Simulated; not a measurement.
`BSC=C` + `F[SiH]1CC1` → `B[C@@H]1C[Si@@H]1F` + `C=CS`  (formal exchange of groups at a B–S bond)

Calculated with an electronic-structure code (gas phase, PBE0-D4/def2-TZVP geometries, no zero-point term in ΔE). CCSD(T)/CBS adds triple-zeta CCSD(T) − MP2 to the extrapolated MP2 energy (def2 sets, frozen cores). This one scheme is used for every species. Each species was taken in one conformer, which may not be the lowest.

```csv
level,ΔE (kcal/mol)
MP2/def2-TZVPP,13.4
HF/CBS(def2),14.3
```

Question: What does CCSD(T)/CBS give? (Estimate.)

Answer: Computed: +13.3 kcal/mol. The listed levels differ from it by 0.1, 1.0 kcal/mol.

Largest T1 diagnostic among the species: 0.014.

In def2-TZVPP, CCSD(T) changes the Hartree–Fock value by −1.1 kcal/mol (the triples alone add +0.0 kcal/mol) and MP2 changes it by −1.2 kcal/mol.

CCSD(T)/CBS has its own doubt, a few kJ/mol and more with outer-core shells, so smaller differences from it don't rank the levels.

Wall-clock times of runs on species here: PBE0-D4/def2-TZVP vibrational analysis (3 runs), 20 s to 2.2 min each. They ran on 2 to 4 threads of various AMD EPYC and Intel Xeon processors. Shared hosts; development build.
